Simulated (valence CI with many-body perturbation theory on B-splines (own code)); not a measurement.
# Cm24+: calculated level list

Method: relativistic CI+MBPT: four valence electrons over a frozen Dirac-Fock core [Xe] 4f14, a basis of 9 s, 9 p, 10 d, 8 f, 5 g, 3 h, 1 i functions for each j, with the one-electron correlation potential Σ1, the two-electron term Σ2, the three-electron term Σ3, Breit, model QED; selected CI, second order for the rest (own B-spline code, finite nucleus).

No measured levels were compared; by estimate terms of the open shell hold to 2 to 4 % of their energy, and close levels can change places. Only levels of the ground parity were solved; by the run's estimate the other parity begins above the list, which can be wrong where configurations are misplaced.

Levels 1 to 34 of 34, with energies above the lowest level, (5d3/2^4) J=0. "Leading %" is the weight of the configuration and term that name the level; weights of strongly mixed levels are sums over their largest components and can fall short. In the jj column 3d3/2^4 stands for four electrons in 3d with j = 3/2. Lifetimes count E1, E2, E3, M1 and M2 decay at the calculated energies, and are blank where another channel may lead or the interval is too uncertain; long ones can be off by a factor of two.

| No. | Configuration | Term | J | E (eV) | Leading % | Lifetime | g | Second component | Leading jj |
| --- | --- | --- | --- | --- | --- | --- | --- | --- | --- |
| 1 | 5d⁴ | ³P | 0 | 0.000 | 59 |  |  | 28 % 5d⁴ ⁵D | 5d3/2^4 (98 %) |
| 2 | 5d⁴ | ⁵D | 1 | 11.834 | 59 | 45.2 μs | 1.499 | 40 % 5d⁴ ³P | 5d3/2^3 5d5/2 (98 %) |
| 3 | 5d⁴ | ³F | 4 | 14.936 | 28 |  | 1.072 | 24 % 5d⁴ ³H | 5d3/2^3 5d5/2 (98 %) |
| 4 | 5d⁴ | ⁵D | 2 | 15.228 | 38 | 2.53 ms | 1.225 | 17 % 5d⁴ ³D | 5d3/2^3 5d5/2 (92 %) |
| 5 | 5d⁴ | ³F | 3 | 16.050 | 29 | 99.3 ms | 1.134 | 20 % 5d⁴ ⁵D | 5d3/2^3 5d5/2 (94 %) |
| 6 | 5d⁴ | ⁵D | 0 | 25.887 | 65 | 16.9 μs |  | 22 % 5d⁴ ¹S | 5d3/2^2 5d5/2^2 (97 %) |
| 7 | 5d⁴ | ⁵D | 2 | 26.072 | 50 | 24.7 μs | 1.266 | 16 % 5d⁴ ³F | 5d3/2^2 5d5/2^2 (94 %) |
| 8 | 5d⁴ | ³H | 4 | 26.706 | 40 | 44.1 μs | 1.153 | 36 % 5d⁴ ⁵D | 5d3/2^2 5d5/2^2 (98 %) |
| 9 | 5d⁴ | ⁵D | 3 | 26.951 | 49 | 44.1 μs | 1.175 | 33 % 5d⁴ ³G | 5d3/2^2 5d5/2^2 (93 %) |
| 10 | 5d⁴ | ³H | 5 | 28.148 | 67 | 84.6 μs | 1.086 | 33 % 5d⁴ ³G | 5d3/2^2 5d5/2^2 (100 %) |
| 11 | 5d⁴ | ³P | 1 | 28.949 | 42 | 41.6 μs | 1.090 | 41 % 5d⁴ ³D | 5d3/2^2 5d5/2^2 (96 %) |
| 12 | 5d⁴ | ¹I | 6 | 29.052 | 52 | 85.4 ms | 1.077 | 47 % 5d⁴ ³H | 5d3/2^2 5d5/2^2 (99 %) |
| 13 | 5d⁴ | ³F | 3 | 29.874 | 44 | 62.0 μs | 1.078 | 24 % 5d⁴ ³D | 5d3/2^2 5d5/2^2 (97 %) |
| 14 | 5d⁴ | ³G | 4 | 30.125 | 55 | 195 μs | 1.035 | 39 % 5d⁴ ¹G | 5d3/2^2 5d5/2^2 (98 %) |
| 15 | 5d⁴ | ³F | 2 | 30.337 | 33 | 136 μs | 1.084 | 30 % 5d⁴ ³D | 5d3/2^2 5d5/2^2 (97 %) |
| 16 | 5d⁴ | ³F | 2 | 33.290 | 50 | 30.5 μs | 0.987 | 29 % 5d⁴ ³P | 5d3/2^2 5d5/2^2 (96 %) |
| 17 | 5d⁴ | ³F | 4 | 34.293 | 65 | 107 μs | 1.194 | 26 % 5d⁴ ¹G | 5d3/2^2 5d5/2^2 (96 %) |
| 18 | 5d⁴ | ¹D | 2 | 37.013 | 40 | 364 μs | 1.131 | 31 % 5d⁴ ³P | 5d3/2^2 5d5/2^2 (93 %) |
| 19 | 5d⁴ | ³P | 0 | 40.416 | 59 | 63.4 μs |  | 41 % 5d⁴ ¹S | 5d3/2^2 5d5/2^2 (80 %) |
| 20 | 5d⁴ | ⁵D | 4 | 40.926 | 36 | 19.2 μs | 1.164 | 23 % 5d⁴ ³H | 5d3/2 5d5/2^3 (94 %) |
| 21 | 5d⁴ | ³F | 3 | 41.115 | 43 | 17.0 μs | 1.198 | 29 % 5d⁴ ⁵D | 5d3/2 5d5/2^3 (97 %) |
| 22 | 5d⁴ | ³D | 1 | 42.267 | 51 | 13.4 μs | 0.987 | 28 % 5d⁴ ³P | 5d3/2 5d5/2^3 (97 %) |
| 23 | 5d⁴ | ³G | 5 | 42.686 | 67 | 34.7 μs | 1.143 | 33 % 5d⁴ ³H | 5d3/2 5d5/2^3 (100 %) |
| 24 | 5d⁴ | ³H | 6 | 43.001 | 52 | 40.4 μs | 1.085 | 47 % 5d⁴ ¹I | 5d3/2 5d5/2^3 (99 %) |
| 25 | 5d⁴ | ³F | 2 | 44.415 | 46 | 20.7 μs | 1.065 | 38 % 5d⁴ ³P | 5d3/2 5d5/2^3 (95 %) |
| 26 | 5d⁴ | ³D | 3 | 44.941 | 36 | 28.1 μs | 1.091 | 32 % 5d⁴ ¹F | 5d3/2 5d5/2^3 (98 %) |
| 27 | 5d⁴ | ¹S | 0 | 46.800 | 77 | 37.1 μs |  | 18 % 5d⁴ ³P | 5d3/2 5d5/2^3 (76 %) |
| 28 | 5d⁴ | ³P | 1 | 48.057 | 89 | 23.0 μs | 1.418 | 8 % 5d⁴ ³D | 5d3/2 5d5/2^3 (98 %) |
| 29 | 5d⁴ | ³F | 3 | 48.163 | 64 | 33.4 μs | 1.062 | 32 % 5d⁴ ¹F | 5d3/2 5d5/2^3 (99 %) |
| 30 | 5d⁴ | ¹G | 4 | 48.569 | 66 | 27.4 μs | 1.052 | 23 % 5d⁴ ³F | 5d3/2 5d5/2^3 (97 %) |
| 31 | 5d⁴ | ¹D | 2 | 49.259 | 61 | 31.2 μs | 1.123 | 26 % 5d⁴ ³P | 5d3/2 5d5/2^3 (89 %) |
| 32 | 5d⁴ | ³F | 4 | 57.332 | 47 | 12.8 μs | 1.166 | 21 % 5d⁴ ¹G | 5d5/2^4 (97 %) |
| 33 | 5d⁴ | ¹D | 2 | 59.556 | 35 | 12.4 μs | 1.104 | 24 % 5d⁴ ³D | 5d5/2^4 (93 %) |
| 34 | 5d⁴ | ³P | 0 | 65.409 | 51 | 9.67 μs |  | 46 % 5d⁴ ¹S | 5d5/2^4 (91 %) |

The ionisation energy to 5d³ ⁴F3/2 of the next ion comes out as 658.93 eV (NIST: 657 ± 4 eV (theoretical)). All 34 levels together are meant to be complete up to 68.026 eV.

Run time: the calculation behind this took 2.7 min of wall time on one thread of Arm Neoverse V2. The host was shared with other jobs, which can slow a run.
